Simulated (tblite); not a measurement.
C7H13FSSi.
Structure used (GFN2-xTB), in Å, numbered top down from 1:
```
atom  x, y, z in Å
C1     2.8952   -0.7008   -0.9128
C2     2.2523    0.1500   -0.1364
C3     1.0882    0.9823   -0.5734
C4    -0.1285    0.7881    0.3439
F5     0.2357    1.2738    1.6074
C6    -1.2952    1.6441   -0.1352
S7    -2.8558    1.2639    0.7487
Si8   -2.1067   -0.5199    1.6664
C9    -0.5510   -0.6631    0.5672
C10   -0.8218   -1.4195   -0.7282
H11    3.7332   -1.2738   -0.5557
H12    2.6209   -0.8524   -1.9446
H13    2.5506    0.2916    0.8936
H14    1.3669    2.0394   -0.5229
H15    0.8118    0.7498   -1.6016
H16   -1.4741    1.4903   -1.1979
H17   -1.0820    2.6977    0.0420
H18   -3.0467   -1.6052    1.4307
H19   -1.7853   -0.2930    3.0681
H20    0.2651   -1.1598    1.0973
H21   -1.1576   -2.4282   -0.4983
H22   -1.5983   -0.9316   -1.3133
H23    0.0781   -1.4965   -1.3348
```

Method: GFN2-xTB as coded in tblite; computed harmonic values from a numerical Hessian at the method's own geometry, unscaled. Errors from tens to a few hundred cm⁻¹ against measured bands are possible. Modes of hydrogen on silicon can be 10 to 20 % off. One conformer, not necessarily the lowest.

Harmonic wavenumbers (cm⁻¹): 64.0, 69.9, 82.1, 108.3, 162.7, 195.1, 219.2, 280.7, 294.0, 320.5, 352.5, 382.4, 436.4, 458.2, 507.7, 518.8, 523.1, 539.6, 635.6, 669.3, 733.7, 743.5, 762.4, 803.9, 839.4, 884.4, 902.6, 953.0, 995.8, 1005.2, 1023.2, 1033.5, 1064.2, 1113.6, 1116.8, 1160.7, 1174.2, 1208.0, 1228.8, 1254.4, 1275.6, 1307.8, 1316.3, 1415.6, 1416.9, 1440.3, 1457.5, 1499.8, 1512.3, 1721.1, 2328.6, 2341.5, 2952.6, 2962.1, 2997.2, 3004.2, 3007.7, 3026.5, 3029.1, 3039.3, 3070.9, 3095.4, 3130.2.

A = 1781, B = 671.5, C = 610.8 MHz; mass 176.049 u (most abundant isotopes); point group C1, symmetry number 1.

Task: Zero-point energy?

Result: Half the sum of the wavenumbers: 39585 cm⁻¹ = 113.18 kcal/mol.

Task: What is S at 200 K and 1 bar for an ideal gas of classical rigid rotors and harmonic oscillators?

Result: Translation 39.45, rotation 29.28, vibration 22.81: S = 91.5 cal/(mol K).

Task: And Cp and H(200 K) − H(0)?

Result: Cp = 34.71 cal/(mol K), of which vibrations give 26.76 (their classical limit is 63 R = 125.2); H(200 K) − H(0) = 4.17 kcal/mol without the zero-point energy, 2.58 from vibrations.

Task: Blend soft modes into free rotors: weight 1/[1 + (100 cm⁻¹/ν̃)⁴] for the oscillator and the rest for a rotor with moment μB/(μ + B), μ = h/(8π²ν), B = 10⁻⁴⁴ kg m². What vibrational entropy results?

Result: 21.56 cal/(mol K) in place of 22.81, which changes −T·S at 200 K by +0.25 kcal/mol.

Task: How do the functions run with temperature in this model?

Result: 
```json
{"T (K)": "100", "S (cal/(mol K))": "72.8", "Cp (cal/(mol K))": "21.0", "H − H(0) (kcal/mol)": "1.39", "G − H(0) (kcal/mol)": "-5.89", "ln q(vib)": "1.83"}
{"T (K)": "300", "S (cal/(mol K))": "108.2", "Cp (cal/(mol K))": "48.3", "H − H(0) (kcal/mol)": "8.33", "G − H(0) (kcal/mol)": "-24.13", "ln q(vib)": "8.27"}
{"T (K)": "500", "S (cal/(mol K))": "138.5", "Cp (cal/(mol K))": "71.1", "H − H(0) (kcal/mol)": "20.40", "G − H(0) (kcal/mol)": "-48.87", "ln q(vib)": "14.93"}
{"T (K)": "800", "S (cal/(mol K))": "177.0", "Cp (cal/(mol K))": "92.3", "H − H(0) (kcal/mol)": "45.20", "G − H(0) (kcal/mol)": "-96.40", "ln q(vib)": "24.51"}
{"T (K)": "1000", "S (cal/(mol K))": "198.6", "Cp (cal/(mol K))": "101.4", "H − H(0) (kcal/mol)": "64.61", "G − H(0) (kcal/mol)": "-134.00", "ln q(vib)": "30.41"}
```

q(vib) and H(0) count from the zero-point level.

Task: What must be added to the electronic energy to get the Gibbs energy at 200 K and 1 bar?

Result: ZPE + [H(200 K) − H(0)] − T·S = 113.18 + 4.17 − 18.31 = 99.04 kcal/mol.

Task: Which modes carry the vibrational entropy at 200 K?

Result: 64.0 cm⁻¹: 3.55; 69.9 cm⁻¹: 3.37; 82.1 cm⁻¹: 3.06; 108.3 cm⁻¹: 2.53; 162.7 cm⁻¹: 1.78; 195.1 cm⁻¹: 1.47 cal/(mol K); the other 57 give 7.04 together.

Hindered rotation and anharmonicity are outside this model. Other conformers, if any are populated, would add a mixing term that is left out. The structure is chiral; the term R ln 2 for an equal mix with its mirror image is left out.

The GFN2-xTB harmonic vibrations run behind this (23 atoms in its input) took 4.3 s of wall time on one thread of Intel Xeon at 2.5 GHz. The host was shared with other jobs, which can slow a run.
